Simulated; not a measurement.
# Counterpoise correction, worked out

The pair of H$_{2}$ (SMILES [H][H], atoms 1–2) and CHF$_{3}$ (SMILES FC(F)F, atoms 3–7), both closed shells, in one local arrangement (a lower one may exist), relaxed at PBE0-D4/def2-TZVP:

```
7
angstrom
H 0.3262 -0.0468 -3.1414
H 0.2287 -0.0336 -2.4015
F 1.0007 -0.3498 0.5164
C -0.1246 -0.0253 1.1502
F 0.0435 1.1606 1.7305
F -1.1005 0.0787 0.2498
H -0.3740 -0.7837 1.8961
```

Basis: def2-TZVPPD; cores frozen in the correlated methods.

MP2 total energies in eV:

| system | geometry | basis functions | energy |
| --- | --- | --- | --- |
| pair | pair | all | -9224.79102 |
| H$_{2}$ | as in the pair | all (partner as ghosts) | -31.69424 |
| CHF$_{3}$ | as in the pair | all (partner as ghosts) | -9193.08798 |
| H$_{2}$ | as in the pair | its own | -31.69363 |
| CHF$_{3}$ | as in the pair | its own | -9193.08409 |
| H$_{2}$ | free (PBE0-D4 minimum) | its own | -31.69371 |
| CHF$_{3}$ | free (PBE0-D4 minimum) | its own | -9193.08403 |

Q: Work out the interaction energy with and without the counterpoise correction, the superposition error, and the binding energy from the relaxed fragments.

A: Without correction: -9224.79102 − (-31.69363) − (-9193.08409) = -0.01330 eV.
With correction (each fragment in the whole basis): -9224.79102 − (-31.69424) − (-9193.08798) = -0.00880 eV = -0.20 kcal/mol.
The superposition error is the difference, 0.00450 eV: each fragment borrows its partner's functions.
Deformation from the free shapes: 0.00008 eV for H$_{2}$ and -0.00006 eV for CHF$_{3}$ (a small negative value is possible, since the free shapes are minima of another method).
Binding energy from relaxed fragments: -0.00880 + 0.00008 + (-0.00006) = -0.00878 eV = -0.20 kcal/mol (electronic, without zero-point energy; negative means bound). For comparison, the corrected interaction energy by CCSD(T) at an estimated basis limit (MP2 extrapolated from triple and quadruple zeta, plus CCSD(T) − MP2 in triple zeta) is -0.012 eV.

The T1 diagnostic stays at or below 0.013.

For scale, one of the runs: CCSD(T)/def2-TZVPPD, 208 basis functions, launched by `dft run in.yaml --threads 4 --pin off --events-out ev --progress --plain --max-ram 9574MiB`. The run took 65 s on 4 CPU threads of an Arm Neoverse V1 (shared host), with 3.1 GiB of host memory at its peak.
